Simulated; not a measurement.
TiC4N4O4⁺, that is Ti(NCO)4 with one electron fewer. Total charge 1; doublet. Geometry PBE-D4/def2-SVP; atoms count from 1.

```csv
atom,x (Å),y (Å),z (Å)
Ti1,-0.001,-0.001,0.006
N2,-0.819,0.475,-1.614
C3,-1.360,0.798,-2.674
O4,-1.872,1.104,-3.680
N5,1.705,0.776,0.042
C6,2.830,1.282,0.060
O7,3.896,1.763,0.077
N8,0.065,-1.874,0.093
C9,0.130,-3.104,0.144
O10,0.189,-4.271,0.193
N11,-0.956,0.618,1.497
C12,-1.599,1.024,2.468
O13,-2.208,1.410,3.389
```

Single mean-field runs in def2-TZVP are fitted with def2-universal-jkfit.

Estimate the Mulliken populations from the PBE0/def2-TZVP orbitals of the program.


```json
{"atom": "Ti1", "charge (e)": "1.73", "spin (α − β)": "-0.19", "d electrons": "2.05"}
{"atom": "N2", "charge (e)": "-0.46", "spin (α − β)": "0.22", "d electrons": "–"}
{"atom": "C3", "charge (e)": "0.35", "spin (α − β)": "-0.05", "d electrons": "–"}
{"atom": "O4", "charge (e)": "-0.07", "spin (α − β)": "0.12", "d electrons": "–"}
{"atom": "N5", "charge (e)": "-0.46", "spin (α − β)": "0.22", "d electrons": "–"}
{"atom": "C6", "charge (e)": "0.35", "spin (α − β)": "-0.04", "d electrons": "–"}
{"atom": "O7", "charge (e)": "-0.07", "spin (α − β)": "0.12", "d electrons": "–"}
{"atom": "N8", "charge (e)": "-0.46", "spin (α − β)": "0.22", "d electrons": "–"}
{"atom": "C9", "charge (e)": "0.35", "spin (α − β)": "-0.05", "d electrons": "–"}
{"atom": "O10", "charge (e)": "-0.07", "spin (α − β)": "0.12", "d electrons": "–"}
{"atom": "N11", "charge (e)": "-0.46", "spin (α − β)": "0.22", "d electrons": "–"}
{"atom": "C12", "charge (e)": "0.35", "spin (α − β)": "-0.04", "d electrons": "–"}
{"atom": "O13", "charge (e)": "-0.07", "spin (α − β)": "0.12", "d electrons": "–"}
```
Mulliken values depend strongly on the basis.

Where does the spin sit?

Summed by element: Ti -0.19, N 0.88, C -0.18, O 0.49, of 1 unpaired in all. Largest on single atoms: N8 0.22, N2 0.22, N11 0.22.

And the Mayer bond orders between heavy atoms (over 0.3)?

Ti1–N2 0.78 (1.88 Å); Ti1–N5 0.78 (1.88 Å); Ti1–N8 0.78 (1.88 Å); Ti1–N11 0.78 (1.88 Å); N2–C3 1.97 (1.23 Å); C3–O4 2.19 (1.17 Å); N5–C6 1.98 (1.23 Å); C6–O7 2.19 (1.17 Å); N8–C9 1.98 (1.23 Å); C9–O10 2.19 (1.17 Å); N11–C12 1.98 (1.23 Å); C12–O13 2.19 (1.17 Å).
